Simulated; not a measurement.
Reactions of C2H6BFSe (`CB[Se]CF`).

Calculated with an electronic-structure code (gas phase, PBE0-D4/def2-TZVP geometries, no zero-point term in ΔE). CBS: MP2 limit from def2 TZ/QZ plus the TZ coupled-cluster correction, frozen cores. This one scheme is used for every species, atoms too. Open shells (•) are unrestricted, without spin–orbit coupling. Spin–orbit coupling would lower the free atoms: a little for B, C, F; clearly for Se. For Se outer-core shells are correlated without core-valence functions, so the limit isn't a true one: a few kJ/mol of doubt a bond, and 10 to 20 or more in all where bonds break to atoms. Scalar relativity is left out up to krypton. One conformer a species, not always the lowest. Close contacts that the SMILES don't draw, and that count in the energies: H···Al 1.94 Å in `CB[Se][AlH][SH]`.

Task: Order these by ΔE at CCSD(T)/CBS, lowest first. (Estimate.)
A. `CB[Se]CF` + `[AlH2][SH]` → `CB[Se][AlH][SH]` + `CF`
B. `CB[Se]CF` + CH₃OH → `OC[Se]CF` + `BC`
C. `CB[Se]CF` → B• + 2 C• + F• + 6 H• + Se•
D. `CB[Se]CF` + `CC(O)(O)F` → `COC(C)(O)F` + `B[Se]CF`
E. `CB[Se]CF` + SiH₄ → `FC[Se][SiH3]` + `BC`
F. `CB[Se]CF` + H₂ → `B[Se]CF` + CH₄
G. `CB[Se]CF` + BH₃ → `B[Se]CF` + `BC`
H. `CB[Se]CF` → `B[Se]CF` + `[CH2]` (triplet)

Result: A (-1.72 eV), F (-0.20 eV), G (-0.04 eV), E (+0.41 eV), D (+1.04 eV), B (+1.24 eV), H (+5.01 eV), C (+41.65 eV).

Largest T1 diagnostic: 0.014, for B•.

Wall-clock times of runs on species here (2 to 13 atoms): PBE0-D4/def2-TZVP vibrational analysis (10 runs), 0.15 s to 2.4 min each on 2 threads; PBE0-D4/def2-TZVP relaxation (16 runs), 0.15 to 87 s each on 2 to 4 threads, plus one NVIDIA H100 GPU for one of the runs. They ran on various AMD EPYC, Arm Neoverse and Intel Xeon processors (where recorded). Some hosts and some GPUs were shared with other jobs. The program was a development build.
